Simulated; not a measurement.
The first iterations of a band of CH$_{5}$BNO (9 atoms, charge 1, multiplicity 1).

These are results of RKS r2SCAN/6-31G, not measurements.

```json
{"movable images": "6", "climbing image": "no", "spring": "5.0 eV/Å²", "optimiser": "quadratic models (default)", "start path": "through a guess of the saddle point", "force threshold": "0.05 eV/Å", "iteration limit": "60", "end points": "relaxed"}
```

Image 0:

```xyz
9
Properties=species:S:1:pos:R:3
B -0.077 1.016 -0.914
N 0.505 -0.256 -0.438
C 0.183 -0.921 0.673
O -0.715 -0.558 1.542
H 0.337 1.460 -1.925
H -0.927 1.525 -0.255
H 1.235 -0.695 -1.001
H 0.677 -1.852 0.930
H -1.218 0.281 1.389
```

Image 7:

```xyz
9
Properties=species:S:1:pos:R:3
B -0.085 1.015 -0.900
N 0.673 -0.238 -0.686
C 0.668 -1.179 0.264
O -0.406 -0.753 1.313
H 0.159 1.644 -1.868
H -0.905 1.341 -0.100
H 1.367 -0.477 -1.401
H -0.476 -1.393 2.051
H -0.996 0.040 1.328
```

| iteration | highest image above the first end (eV) | largest band force component (eV/Å) |
| --- | --- | --- |
| 1 | 4.404 | 4.815 |
| 2 | 4.121 | 1.996 |
| 3 | 4.034 | 0.541 |

Task: Does the band converge within its limit, and where does its top end?

Result: The run converged. It ended after 11 iterations with the highest image 4.003 eV above the first end. Neighbouring images differ by up to 1.8 eV, so the band resolves the path poorly. No image climbed, so the highest image needn't sit at the top of the path. The orbitals stay closed-shell, which can raise the energy where a bond breaks towards radicals; this wasn't checked here. Limits of this set-up: no polarisation functions.

Run time: 70 s on 1 thread of AMD EPYC 9R45 96-Core Processor (Zen 5), with other jobs on the host, peak memory 0.13 GiB.
